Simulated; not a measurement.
Isoelectronic series with 11 electrons, each ion in its NIST ground configuration. Method: scalar-relativistic Kohn-Sham, LDA (Slater exchange, Perdew-Wang correlation), spin-polarised, spherical densities, finite nucleus; open shells are filled with parallel spins first (spin-orbit coupling, left out, can overturn this in heavy ions); Fermi nuclear charge, rms radius of each element as measured or else 0.836 A^(1/3) + 0.57 fm; computed with a radial shooting solver on a logarithmic mesh with Libxc functionals. Total energies (hartree) and orbital eigenvalues (hartree) (* marks an orbital that is empty in some or all of the ions):

ion,configuration,E (hartree),3s down*,3s up,2p down
S5+,[Ne] 3s1,-390.92126,-2.89042,-3.01186,-8.68098
Sc10+,[Ne] 3s1,-724.73113,-8.62554,-8.82897,-22.71622
Fe15+,[Ne] 3s1,-1164.20510,-17.21819,-17.50509,-43.09263
Ga20+,[Ne] 3s1,-1710.98891,-28.69805,-29.06997,-69.84437
Kr25+,[Ne] 3s1,-2367.19056,-43.11796,-43.57626,-103.0311
Nb30+,[Ne] 3s1,-3135.40574,-60.54814,-61.09403,-142.7303
Pd35+,[Ne] 3s1,-4018.76242,-81.07616,-81.71079,-189.0356
Sb40+,[Ne] 3s1,-5020.99607,-104.8088,-105.5333,-242.0565
Ba45+,[Ne] 3s1,-6146.5231,-131.8746,-132.6900,-301.9184
Pm50+,[Ne] 3s1,-7400.5650,-162.4276,-163.3347,-368.7630
Dy55+,[Ne] 3s1,-8789.2266,-196.6508,-197.6508,-442.7492
Lu60+,[Ne] 3s1,-10319.8348,-234.7653,-235.8591,-524.0531
Os65+,[Ne] 3s1,-12001.0854,-277.0364,-278.2249,-612.8694
Tl70+,[Ne] 3s1,-13843.2492,-323.7830,-325.0669,-709.4126
Rn75+,[Ne] 3s1,-15858.4072,-375.3877,-376.7676,-813.9182

Timing: 15 timed runs behind this took 0.09 to 0.15 s of wall time each (median 0.09 s), on one thread (processor not recorded).
